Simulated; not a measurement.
The numbers below are computed, except where a source is named.
Dispersion coefficients C6 (hartree bohr^6) between ground-configuration atoms and ions, from the Casimir-Polder integral (3/pi) of alpha_A(iw) alpha_B(iw). Level of theory: non-relativistic Kohn-Sham, LDA (Slater exchange, VWN5 correlation), spin-polarised, spherical densities, point nucleus; open shells are filled with parallel spins first (spin-orbit coupling, left out, can overturn this in heavy ions) (a radial shooting solver on a logarithmic mesh with Libxc functionals). Response by self-consistent Sternheimer equations with the Hartree and adiabatic LDA kernel. For heavy and open-shell atoms this level of theory can miss by tens of per cent.

\begin{tabular}{lrrrrrrrrr}
C6 & Cd & Zn3+ & Ti & S+ & Ru+ & Ga2+ & H & Fe & Zn \\ \hline
Cd & 480.7 &  &  &  &  &  &  &  &  \\
Zn3+ & 28.96 & 3.514 &  &  &  &  &  &  &  \\
Ti & 713.3 & 35.61 & 1108 &  &  &  &  &  &  \\
S+ & 150.6 & 11.57 & 205.8 & 54.19 &  &  &  &  &  \\
Ru+ & 203.3 & 16.42 & 278.0 & 72.66 & 98.66 &  &  &  &  \\
Ga2+ & 113.7 & 8.575 & 159.0 & 39.14 & 53.09 & 28.98 &  &  &  \\
H & 67.57 & 4.234 & 97.31 & 22.40 & 29.83 & 16.49 & 9.823 &  &  \\
Fe & 495.4 & 27.26 & 749.1 & 150.1 & 202.1 & 114.3 & 69.00 & 515.0 &  \\
Zn & 365.6 & 21.73 & 541.2 & 115.0 & 154.6 & 86.61 & 51.70 & 376.9 & 278.6 \\
\end{tabular}

Static polarisabilities (bohr^3): Cd ([Kr] 4d10 5s2) 52.78, Zn3+ ([Ar] 3d9) 1.541, Ti ([Ar] 3d2 4s2) 97.91, S+ ([Ne] 3s2 3p3) 11.01, Ru+ ([Kr] 4d7) 15.59, Ga2+ ([Ar] 3d10 4s1) 9.435, H (1s1) 6.062, Fe ([Ar] 3d6 4s2) 58.53, Zn ([Ar] 3d10 4s2) 38.51. The combination rule 2 Ca Cb / ((alpha_b/alpha_a) Ca + (alpha_a/alpha_b) Cb) gives 274.6 for Ru+-Ti, against 278.0 from the integral.

Time and hardware: 9 timed runs behind this needed 0.12 to 5.5 s of wall time each (median 0.93 s), on one thread (processor not recorded).
